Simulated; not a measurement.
A made-up structure of CH3B2F, closed shell:

```xyz
7
angstrom
B -0.0586 0.2339 -0.9622
C -1.0168 0.0452 0.3269
B 0.4675 -0.2523 0.8317
F 1.4405 -0.6174 1.8840
H 1.2890 -0.0488 -0.4503
H 0.0581 0.5244 -2.2540
H -2.1798 0.1151 0.6239
```

It is relaxed with PBE-D4/def2-SVP and then PBE0-D4/def2-TZVP. Atoms count as bonded within 1.22 times the sum of their covalent radii (H–H: 0.88 Å). The end point is not checked to be a true minimum.

Task: Does its bonding change? (Judge from chemistry; the calculation decides.)

Result: Computed: Yes. Formed: B1–H5, B3–H5; broken: none.

Where it ends: The first stage lowers the energy by 1.65 eV in 6 steps. It ends as CH₃B₂F ([F][B]12[H][BH]1[CH]2):
| atom | x (Å) | y (Å) | z (Å) |
| --- | --- | --- | --- |
| B1 | -0.0523 | 0.2088 | -0.8591 |
| C2 | -0.9078 | 0.0404 | 0.2918 |
| B3 | 0.4174 | -0.2252 | 0.7426 |
| F4 | 1.2861 | -0.5513 | 1.6821 |
| H5 | 1.1511 | -0.0437 | -0.4018 |
| H6 | 0.0518 | 0.4682 | -2.0125 |
| H7 | -1.9462 | 0.1028 | 0.5568 |

Labels in which every atom is bracketed show which atoms are joined, not bond orders.

For scale, one of the runs: PBE0-D4/def2-TZVP relaxation, 142 basis functions, launched by `dft run in.yaml --threads 2 --pin off --events-out ev --progress --plain --max-ram 4352MiB`. Hardware: 2 CPU threads of an Intel Xeon 6975P-C, shared host. Wall time about 11 s.
